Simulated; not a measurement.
Values are calculated unless marked as measured or tabulated.
Species: Sb III. Configuration: [Kr] 4d9 5s2 5p1 4f1 (not the ground configuration).

Code: a radial shooting solver on a logarithmic mesh with Libxc functionals. Model: scalar-relativistic Kohn-Sham, PBE, spin-polarised, spherical densities, finite nucleus; open shells are filled with parallel spins first (spin-orbit coupling, left out, can overturn this in heavy ions); Fermi nuclear charge, rms radius 4.6802 fm.

Energy parts (eV):
| part | energy |
|---|---|
| total | -176289.483 |
| kinetic | 184375.752 |
| electron-nucleus | -424943.154 |
| Hartree | 68876.948 |
| exchange-correlation | -4599.030 |

Orbitals (lengths in bohr, moments of r in powers of bohr; r(max) is where P^2 peaks):
\begin{tabular}{lrrrr}
orbital & occ. & eigenvalue (eV) & r(max) & <1/r> \\ \hline
1s up & 1 & -30335.22 & 0.01835 & 54.32 \\
1s down & 1 & -30335.19 & 0.01835 & 54.32 \\
2s up & 1 & -4643.211 & 0.1037 & 12.41 \\
2s down & 1 & -4642.901 & 0.1037 & 12.41 \\
2p up & 3 & -4171.802 & 0.08305 & 11.92 \\
2p down & 3 & -4171.546 & 0.08305 & 11.92 \\
3s up & 1 & -935.2441 & 0.2999 & 4.424 \\
3s down & 1 & -935.0650 & 0.2999 & 4.424 \\
3p up & 3 & -781.5794 & 0.2934 & 4.210 \\
3p down & 3 & -781.3746 & 0.2934 & 4.210 \\
3d up & 5 & -547.1789 & 0.2442 & 3.978 \\
3d down & 5 & -546.8828 & 0.2443 & 3.978 \\
4s up & 1 & -178.9148 & 0.7213 & 1.767 \\
4s down & 1 & -177.8134 & 0.7211 & 1.768 \\
4p up & 3 & -131.5506 & 0.7600 & 1.614 \\
4p down & 3 & -130.4328 & 0.7598 & 1.615 \\
4d up & 5 & -62.3074 & 0.8383 & 1.327 \\
4d down & 4 & -61.1484 & 0.8380 & 1.329 \\
5s up & 1 & -35.2194 & 1.784 & 0.6535 \\
5s down & 1 & -33.6892 & 1.776 & 0.6558 \\
5p up & 1 & -24.8855 & 2.057 & 0.5521 \\
5p down & 0 & -23.3228 & 2.051 & 0.5516 \\
5d up & 0 & -12.3765 & 2.902 & 0.3762 \\
6s up & 0 & -11.9419 & 4.194 & 0.2894 \\
5d down & 0 & -10.9477 & 2.954 & 0.3724 \\
6p up & 0 & -9.1869 & 4.978 & 0.2446 \\
4f up & 1 & -6.8710 & 3.363 & 0.3296 \\
5f up & 0 & -3.9233 & 8.799 & 0.1924 \\
\end{tabular}

The highest occupied level is 4f up at -6.871 eV. The configuration is held as typed, so some empty levels lie below it. Spin moment in Bohr magnetons: 3. The density falls to 0.001 e/bohr^3 at r = 4.36 bohr.

The calculation behind this took 0.27 s on one thread (processor not recorded).
